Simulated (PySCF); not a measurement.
C₃H₃, charge +1, singlet, geometry from GFN2-xTB (a state made from the parent by changing its charge); CCSD(T)/cc-pVDZ in PySCF.

Input for PySCF:
```python
from pyscf import gto, scf, cc

mol = gto.M(
    atom='''
C     1.25797872    0.12602999    0.41916556
C     0.09546177    0.00580433    0.03329170
C    -1.16600528   -0.11676867   -0.38853805
H     2.26494815    0.24117708    0.74906539
H    -1.66396864    0.70751037   -0.89936708
H    -1.72559073   -1.03908139   -0.23321361
''',
    basis='cc-pvdz',
    charge=1,
    verbose=4,
)

mf = scf.RHF(mol)
mf.kernel()

mycc = cc.CCSD(mf, frozen=3)
mycc.kernel()
et = mycc.ccsd_t()
print('E(CCSD(T)) = %.10f' % (mycc.e_tot + et))
```

Output, abridged:

```
PySCF version 2.14.0

[INPUT] verbose = 4
[INPUT] num. atoms = 6
[INPUT] num. electrons = 20
[INPUT] charge = 1
[INPUT] spin (= nelec alpha-beta = 2S) = 0
[INPUT] symmetry False subgroup None
[INPUT] Mole.unit = angstrom
[INPUT] Symbol           X                Y                Z      unit          X                Y                Z       unit  Magmom
[...]
nuclear repulsion = 53.703275389288
number of shells = 24
number of NR pGTOs = 99
number of NR cGTOs = 57
basis = cc-pvdz
ecp = {}

******** <class 'pyscf.scf.hf.RHF'> ********
method = RHF
initial guess = minao
damping factor = 0
level_shift factor = 0
DIIS = <class 'pyscf.scf.diis.CDIIS'>
diis_start_cycle = 1
diis_space = 8
diis_damp = 0
SCF conv_tol = 1e-09
SCF conv_tol_grad = None
SCF max_cycles = 50
direct_scf = True
direct_scf_tol = 1e-13
Set gradient conv threshold to 3.16228e-05
Initial guess from minao.
init E= -115.723704169821
[...]
cycle= 1 E= -114.874219663026  delta_E= 0.849  |g|= 0.46  |ddm|= 2.45
[...]
cycle= 2 E= -114.950319840358  delta_E= -0.0761  |g|= 0.146  |ddm|= 0.598
[...]
cycle= 3 E= -114.956593261957  delta_E= -0.00627  |g|= 0.0598  |ddm|= 0.228
[...]
cycle= 4 E= -114.957864378525  delta_E= -0.00127  |g|= 0.026  |ddm|= 0.0947
[...]
cycle= 5 E= -114.958172124902  delta_E= -0.000308  |g|= 0.00735  |ddm|= 0.0321
[...]
cycle= 6 E= -114.958237697404  delta_E= -6.56e-05  |g|= 0.00371  |ddm|= 0.0141
[...]
cycle= 7 E= -114.958260938576  delta_E= -2.32e-05  |g|= 0.00188  |ddm|= 0.00999
[...]
cycle= 8 E= -114.95826580486  delta_E= -4.87e-06  |g|= 0.000706  |ddm|= 0.00514
[...]
cycle= 9 E= -114.958266544063  delta_E= -7.39e-07  |g|= 0.000147  |ddm|= 0.00235
[...]
cycle= 10 E= -114.958266564465  delta_E= -2.04e-08  |g|= 2.08e-05  |ddm|= 0.000457
[...]
cycle= 11 E= -114.958266564658  delta_E= -1.93e-10  |g|= 3.31e-06  |ddm|= 5.64e-05
[...]
Extra cycle  E= -114.958266564661  delta_E= -3.5e-12  |g|= 1.34e-06  |ddm|= 5.13e-06
converged SCF energy = -114.958266564661

******** <class 'pyscf.cc.ccsd.CCSD'> ********
CC2 = 0
CCSD nocc = 7, nmo = 54
frozen orbitals 3
max_cycle = 50
direct = 0
conv_tol = 1e-07
conv_tol_normt = 1e-05
diis_space = 6
diis_start_cycle = 0
diis_start_energy_diff = 1e+09
Init t2, MP2 energy = -115.309844288829  E_corr(MP2) -0.351577724167548
Init E_corr(CCSD) = -0.35157772416844
cycle = 1  E_corr(CCSD) = -0.363464029258429  dE = -0.0118863051  norm(t1,t2) = 0.0666817
cycle = 2  E_corr(CCSD) = -0.376922414894528  dE = -0.0134583856  norm(t1,t2) = 0.0259947
cycle = 3  E_corr(CCSD) = -0.378464701854112  dE = -0.00154228696  norm(t1,t2) = 0.0124085
cycle = 4  E_corr(CCSD) = -0.381146340932351  dE = -0.00268163908  norm(t1,t2) = 0.00620157
cycle = 5  E_corr(CCSD) = -0.380960979896432  dE = 0.000185361036  norm(t1,t2) = 0.00130212
cycle = 6  E_corr(CCSD) = -0.380867756982909  dE = 9.32229135e-05  norm(t1,t2) = 0.000431056
cycle = 7  E_corr(CCSD) = -0.380877876472761  dE = -1.01194899e-05  norm(t1,t2) = 0.000218937
cycle = 8  E_corr(CCSD) = -0.380883462614418  dE = -5.58614166e-06  norm(t1,t2) = 8.76376e-05
cycle = 9  E_corr(CCSD) = -0.380879784606683  dE = 3.67800773e-06  norm(t1,t2) = 4.84624e-05
cycle = 10  E_corr(CCSD) = -0.38088081351213  dE = -1.02890545e-06  norm(t1,t2) = 1.56943e-05
cycle = 11  E_corr(CCSD) = -0.380880899213629  dE = -8.57014986e-08  norm(t1,t2) = 4.97152e-06
CCSD converged
E(CCSD) = -115.3391474638749  E_corr = -0.380880899213629
CCSD(T) correction = -0.0180250410339922
E(CCSD(T)) = -115.3571725049
```
